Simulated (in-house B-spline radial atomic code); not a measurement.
Configurations of U2+, with energies counted from [Rn] 5f4. Method: Dirac-Hartree-Fock, average of configuration, Fermi nucleus of rms radius 5.8571 fm. Calculated with a radial B-spline atomic code at the basis-set limit. Energies include first-order Breit, QED and recoil terms.

Occupations are held fixed; configurations that lie above the ionisation limit could autoionise.

| configuration | E - E(ref) (eV) | highest orbital | its <r> (bohr) |
| --- | --- | --- | --- |
| [Rn] 5f3 7p1 | 3.0705 | 7p3/2 | 4.701 |
| [Rn] 5f3 8p1 | 8.939 | 8p3/2 | 8.419 |
| [Rn] 5f3 10d1 | 13.647 | 10d5/2 | 22.91 |
| [Rn] 5f3 10g1 | 15.005 | 10g7/2 | 46.54 |
| [Xe] 4f14 5d10 5f4 6s2 6p5 8d1 | 33.776 | 8d5/2 | 11.11 |

**Question.** Order these further configurations by energy, lowest first.
A. [Xe] 4f14 5d10 5f4 6s2 6p5 10d1
B. [Xe] 4f14 5d10 5f4 6s2 6p5 6d1
C. [Rn] 5f3 10p1
D. [Rn] 5f3 9p1
E. [Rn] 5f3 6g1

**Answer.** D (11.555 eV), E (12.824 eV), C (12.97 eV), B (22.084 eV), A (36.358 eV).

**Question.** How far above the reference does [Xe] 4f14 5d10 5f4 6s2 6p5 7d1 lie?

**Answer.** 30.63 eV; its least bound orbital is 7d5/2 with <r> = 6.645 bohr.

Run times: 12 timed runs behind this took 2.2 to 7.9 s of wall time each (median 2.4 s), on one thread (processor not recorded).
